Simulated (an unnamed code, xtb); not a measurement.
Relative energy of two isomers of C5H5F2+

Structure I: `FCC[c+]1cc1F`, a singlet. Structure II: `CCc1c(F)[c+]1F`, a singlet. Both are isolated ions in the gas phase, relaxed with PBE0-D3(BJ)/def2-SVP; the shapes shown needn't be the lowest conformers.

I (Å):

```xyz
12

C    -0.2838   -0.5362   -1.1379
C     0.2091    0.6997   -0.3924
C    -0.8924    1.5791   -0.0109
C    -1.3905    2.6366    0.7364
C    -2.1785    2.0227   -0.1795
F    -1.1959   -0.1261   -2.0688
F    -3.2908    1.9334   -0.7567
H     0.5607   -1.0372   -1.6340
H    -0.7658   -1.2492   -0.4495
H     0.8425    1.3205   -1.0581
H     0.8331    0.4640    0.4844
H    -1.2107    3.3934    1.5051
```

II (Å):

```xyz
12

C    -0.1089   -0.6597   -0.1310
C    -0.3340    0.4790   -1.1136
C    -0.9927    1.6549   -0.5471
C    -1.4930    2.9425   -0.6720
C    -1.5863    2.3067    0.5232
F    -1.6873    3.9410   -1.4129
F    -1.9335    2.2692    1.7328
H     0.5397   -0.3518    0.7014
H     0.3835   -1.4941   -0.6469
H    -1.0582   -1.0333    0.2785
H     0.6061    0.8431   -1.5700
H    -0.9510    0.1764   -1.9818
```

Q: Estimate E(II) − E(I) at the level CCSD(T)/def2-SVP + ΔMP2/def2-TZVPP.

A: Calculated at CCSD(T)/def2-SVP + ΔMP2/def2-TZVPP: E(II) − E(I) = +5.2 kcal/mol, so structure I lies lower.

The same difference at several levels:

```json
{"level": "GFN2-xTB", "geometry": "GFN2-xTB", "E(II) − E(I) (kcal/mol)": "+4.6", "departure from the last row (kcal/mol)": "−0.5", "job, with rough time for the two": "optimisation"}
{"level": "HF/STO-3G", "geometry": "GFN2-xTB", "E(II) − E(I) (kcal/mol)": "−7.1", "departure from the last row (kcal/mol)": "−12.3", "job, with rough time for the two": "single point, 0.63 s"}
{"level": "r2SCAN-D4/def2-SVP", "geometry": "GFN2-xTB", "E(II) − E(I) (kcal/mol)": "+1.6", "departure from the last row (kcal/mol)": "−3.5", "job, with rough time for the two": "single point, 3.5 s"}
{"level": "PBE0-D3(BJ)/def2-SVP", "geometry": "PBE0-D3(BJ)/def2-SVP", "E(II) − E(I) (kcal/mol)": "+2.3", "departure from the last row (kcal/mol)": "−2.8", "job, with rough time for the two": "optimisation, 61 s"}
{"level": "HF/def2-SVP", "geometry": "PBE0-D3(BJ)/def2-SVP", "E(II) − E(I) (kcal/mol)": "+10.3", "departure from the last row (kcal/mol)": "+5.1", "job, with rough time for the two": "part of the CCSD(T) run"}
{"level": "MP2/def2-SVP", "geometry": "PBE0-D3(BJ)/def2-SVP", "E(II) − E(I) (kcal/mol)": "+4.3", "departure from the last row (kcal/mol)": "−0.8", "job, with rough time for the two": "part of the CCSD(T) run"}
{"level": "CCSD(T)/def2-SVP", "geometry": "PBE0-D3(BJ)/def2-SVP", "E(II) − E(I) (kcal/mol)": "+4.9", "departure from the last row (kcal/mol)": "−0.3", "job, with rough time for the two": "single point"}
{"level": "CCSD(T)/def2-SVP + ΔMP2/def2-TZVPP", "geometry": "PBE0-D3(BJ)/def2-SVP", "E(II) − E(I) (kcal/mol)": "+5.2", "departure from the last row (kcal/mol)": "", "job, with rough time for the two": "single point, 67 s"}
```

As drawn, both hold the same kinds of bond in the same numbers. Structure I has 0 methyl groups, II 1.

HF/STO-3G puts the two in the other order. The largest departure from CCSD(T)/def2-SVP + ΔMP2/def2-TZVPP is that of HF/STO-3G, 12.3 kcal/mol. The last row adds to CCSD(T) the change of the MP2 difference between the two basis sets, here +0.3 kcal/mol.

With thermal terms from frequencies at re-optimised GFN2-xTB minima (ideal gas, soft modes damped towards free rotors, one conformer each, 298.15 K, 1 atm): the zero-point term adds +0.6 kcal/mol; ΔH is +5.9 and ΔG +5.6 kcal/mol.

The correlated steps freeze 7 core orbitals. Run with the unnamed code, xtb 6.7.1; the last row on 2 threads of Intel(R) Xeon(R) Processor @ 2.70GHz on a shared host.
